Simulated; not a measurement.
Results of a calculation; reference values are marked as such.
Fractional charge and spin in the 7s shell of actinium: the spin-up occupation runs from 0 to 1 and the spin-down occupation from 0 to 1; the fullest corner is Ac+, [Rn] 7s(up 1, down 1). Code: a radial shooting solver on a logarithmic mesh with Libxc functionals. Model: scalar-relativistic Kohn-Sham, BLYP, spin-polarised, spherical densities, finite nucleus; Fermi nuclear charge, rms radius of each element as measured or else 0.836 A^(1/3) + 0.57 fm. Energy (eV) above the fullest corner. The planes named below are the two flat planes that join the four corners, with an edge along up + down = one added electron.

| down \ up | 0 | 0.5 | 1 |
|---|---|---|---|
| 0 | 29.507 | 19.923 | 11.756 |
| 0.5 | 19.923 | 11.878 | 5.216 |
| 1 | 11.756 | 5.216 | 0.000 |

Corners above the fullest one (they belong to Ac2+ and the next ion): (up 1, down 0) 11.756 eV, (up 0, down 1) 11.756 eV, (up 0, down 0) 29.507 eV. With half an added electron in each spin the energy lies 0.122 eV from the planes (fractional-spin error, the static-correlation error of a stretched bond), and with half an added electron in spin up alone -0.709 eV (fractional-charge error). For a frontier s shell over closed shells the exact functional lies on the planes.

Time and hardware: 6 timed runs behind this needed 0.25 to 0.29 s of wall time each (median 0.27 s), on one thread (processor not recorded).
